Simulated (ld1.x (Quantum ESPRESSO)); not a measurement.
**Ra (Z = 88): excitation energies, all-electron against TM**

radium (Ra), norm-conserving Troullier–Martins (Kleinman–Bylander form), made with ld1.x (Quantum ESPRESSO) 7.5 (PBE, scalar-relativistic). Core [Xe] 4f14 5d10, reference 6s2 6p6 6d0 7s2 7p0. Waves: 6s (bound): rc 2.95 bohr; 6p (bound): rc 3.40 bohr; 6d (bound, empty): rc 3.85 bohr. Local part: the d channel. Core correction: none.

Occupied shells without a wave of their own: 7s. They enter only through the test configuration that unscreens the potential.

Energies are relative to the spin-unpolarised reference configuration 6s2 6p6 6d0 7s2 7p0; without spin polarisation the order of configurations can differ from experiment.

| valence configuration | charge | ΔE all-electron (eV) | error AE − PS (meV) |
| --- | --- | --- | --- |
| 6s2 6p6 6d0 7s1 7p0 | +1 | 5.445 | -885 |
| 6s2 6p6 6d0 7s0 7p0 | +2 | 15.593 | -2424 |
| 6s1 6p6 6d0 7s2 7p0 | +1 | 39.953 | +110 |
| 6s2 6p6 6d0 7s0 7p1 | +1 | 8.504 | -1864 |
| 6s2 6p6 6d0.5 7s1.5 7p0 | 0 | 0.987 | -315 |

(1) What are ΔE and the potential's error for 6s2 6p6 6d0 7s0 7p2?

(2) What are ΔE and the potential's error for 6s2 6p6 6d0 7s1.5 7p0?

The potential misses its own reference levels by up to 0.6 eV.

Results:

(1) ΔE = 4.810 eV all-electron; the error (AE − PS) is -1483 meV.

(2) ΔE = 2.169 eV all-electron; the error (AE − PS) is -375 meV.

The 7s level has no wave, so the channel is fitted at the deeper level alone: the likely source of the large errors.

Time and hardware: the run behind this took 2.4 s of wall time on one thread (processor not recorded).
